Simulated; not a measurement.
All-electron atom: Am LXVI in [Ar] 3d10 4s2. All-electron calculation, Dirac Kohn-Sham, OLYP, spin-unpolarised, spherical densities, finite nucleus; Fermi nuclear charge, rms radius 5.9048 fm. Program: a radial shooting solver on a logarithmic mesh with Libxc functionals.

Spin-orbit splittings of the eigenvalues, e(l+1/2) - e(l-1/2), with zeta = 2 splitting/(2l+1) and mean radii in bohr:

shell  occ.  splitting (eV)  zeta (eV)  <r> j=l-1/2  <r> j=l+1/2
2p        6            4517       3011      0.04322      0.05379
3p        6            1099      732.4       0.1287       0.1463
3d       10           223.6      89.43       0.1255       0.1306

Cost: the run behind this took 0.08 s on one thread (processor not recorded).
